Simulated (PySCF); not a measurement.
## $^{29}$Si chemical shifts

Computed data (PySCF 2.14): geometry from GFN2-xTB, shielding tensors at PBE0/pcSseg-1 (GIAO). Isolated molecule, averaged over atoms made equivalent by symmetry, fast rotation or ring inversion, one computed conformer, non-relativistic Hamiltonian.

Shieldings were converted by a linear fit to measured shifts: $^{29}$Si: δ = 279.94 − 0.822σ (rms 8.9 ppm, 72 shifts, 25.8 ppm with the 6 outliers that the fit left out vs TMS, solution or neat liquid). Occasional misses reach two or three times the rms, and more in compound classes unlike the fitted ones.

Task: Give the $^{29}$Si shifts of `CC(=O)[Si]([SiH3])([SiH3])Cl`, `COCC([SiH3])[SiH3]`, `CC[SiH2]C[SiH2]O`, `CN[C@@H]1[SiH2][C@@]1(F)C(F)F`, `CCC[SiH2][SiH2]O`.

Result: 
```json
{"compound": "[CH3:1][C:2](=[O:3])[Si:4]([SiH3:5])([SiH3:6])[Cl:7]", "environment": "Si4: silicon bonded to C, Cl, 2 Si", "δ (ppm)": "-25.2"}
{"compound": "[CH3:1][C:2](=[O:3])[Si:4]([SiH3:5])([SiH3:6])[Cl:7]", "environment": "Si5/6: silicon bonded to Si, 3 H (×2)", "δ (ppm)": "-92.8"}
{"compound": "COCC([SiH3])[SiH3]", "environment": "silicon bonded to C, 3 H (×2)", "δ (ppm)": "-67.6"}
{"compound": "[CH3:1][CH2:2][SiH2:3][CH2:4][SiH2:5][OH:6]", "environment": "Si5: silicon bonded to C, O, 2 H", "δ (ppm)": "-19.7"}
{"compound": "[CH3:1][CH2:2][SiH2:3][CH2:4][SiH2:5][OH:6]", "environment": "Si3: silicon bonded to 2 C, 2 H", "δ (ppm)": "-38.7"}
{"compound": "CN[C@@H]1[SiH2][C@@]1(F)C(F)F", "environment": "silicon bonded to 2 C, 2 H, in a 3-membered ring", "δ (ppm)": "-117.2"}
{"compound": "[CH3:1][CH2:2][CH2:3][SiH2:4][SiH2:5][OH:6]", "environment": "Si5: silicon bonded to O, Si, 2 H", "δ (ppm)": "-22.4"}
{"compound": "[CH3:1][CH2:2][CH2:3][SiH2:4][SiH2:5][OH:6]", "environment": "Si4: silicon bonded to C, Si, 2 H", "δ (ppm)": "-70.4"}
```

Task: Order these by $^{29}$Si shift, lowest first.
A. O=CC#CC#C[SiH2]Cl
B. NC[C@@H]1[SiH2][C@@]1(F)C(F)F
C. CS[SiH2]CCN(C)C
D. COCC([SiH3])[SiH3]

Result: B (-120.1 ppm, silicon bonded to 2 C, 2 H, in a 3-membered ring), D (-67.6 ppm, silicon bonded to C, 3 H), A (-44.9 ppm, silicon bonded to C, Cl, 2 H), C (-22.7 ppm, silicon bonded to C, S, 2 H).

Run times: 9 timed runs behind this (PBE0/pcSseg-1 NMR shielding; inputs of 11 to 23 atoms) needed 21 to 88 s of wall time each (median 47 s), on one thread of various Arm Neoverse processors. The hosts were shared with other jobs.
